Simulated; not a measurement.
Species: Lv. Configuration: [Rn] 5f14 6d10 7s2 7p4 (a chosen configuration; the ground configuration is not known).

Calculated with a radial shooting solver on a logarithmic mesh with Libxc functionals: scalar-relativistic Kohn-Sham, PBE, spin-polarised, spherical densities, finite nucleus; open shells are filled with parallel spins first (spin-orbit coupling, left out, can overturn this in heavy ions); Fermi nuclear charge, rms radius 6.12 fm (estimated from 0.836 A^(1/3) + 0.57 fm).

Energy parts (Ry):
part                        energy
total                 -103290.3877
kinetic                141430.1536
electron-nucleus      -279474.0783
Hartree                 36215.4389
exchange-correlation    -1461.9020

Orbitals (lengths in bohr, moments of r in powers of bohr; <r^-3> diverges for s and p1/2):
orbital,occ.,eigenvalue (Ry),<r>,<r^-3>,<r^4>
1s up,1,-15581.49,0.009133,-,4.917e-08
1s down,1,-15581.49,0.009133,-,4.917e-08
2s up,1,-3231.254,0.03842,-,5.822e-06
2s down,1,-3231.253,0.03842,-,5.822e-06
2p up,3,-2360.452,0.03966,138300,7.699e-06
2p down,3,-2360.451,0.03966,138300,7.699e-06
3s up,1,-874.2548,0.1009,-,0.0002096
3s down,1,-874.2540,0.1009,-,0.0002096
3p up,3,-643.1753,0.1118,36990,0.0003326
3p down,3,-643.1745,0.1118,36990,0.0003326
3d up,5,-513.4302,0.1037,3062,0.0002726
3d down,5,-513.4296,0.1037,3062,0.0002726
4s up,1,-254.8774,0.2150,-,0.003889
4s down,1,-254.8764,0.2150,-,0.003889
4p up,3,-180.2473,0.2447,10910,0.006663
4p down,3,-180.2463,0.2447,10910,0.006663
4d up,5,-130.9757,0.2530,856.1,0.008140
4d down,5,-130.9746,0.2530,856.1,0.008140
4f up,7,-86.64447,0.2392,200.9,0.007225
4f down,7,-86.64345,0.2392,200.9,0.007225
5s up,1,-68.99482,0.4216,-,0.05463
5s down,1,-68.99289,0.4216,-,0.05463
5p up,3,-43.92726,0.4928,3205,0.1038
5p down,3,-43.92552,0.4928,3205,0.1037
5d up,5,-25.72014,0.5529,225.1,0.1734
5d down,5,-25.71795,0.5529,225.1,0.1734
5f up,7,-9.24618,0.6399,40.59,0.3600
5f down,7,-9.24316,0.6399,40.60,0.3599
6s up,1,-14.03297,0.8412,-,0.8588
6s down,1,-14.02793,0.8412,-,0.8588
6p up,3,-6.93375,1.050,707.7,2.160
6p down,3,-6.92942,1.050,707.8,2.152
6d up,5,-1.94285,1.410,33.24,8.145
6d down,5,-1.92606,1.400,33.63,7.846
7s up,1,-1.59883,1.965,-,27.81
7s down,1,-1.54485,1.947,-,26.82
7p up,3,-0.41534,3.020,65.04,179.2
7p down,1,-0.33477,3.076,64.49,204.8

The highest occupied level is 7p down at -4.555 eV. The density falls to 0.001 e/bohr^3 at r = 4.90 bohr.

Timing: the calculation behind this took 0.38 s of wall time on one thread (processor not recorded).
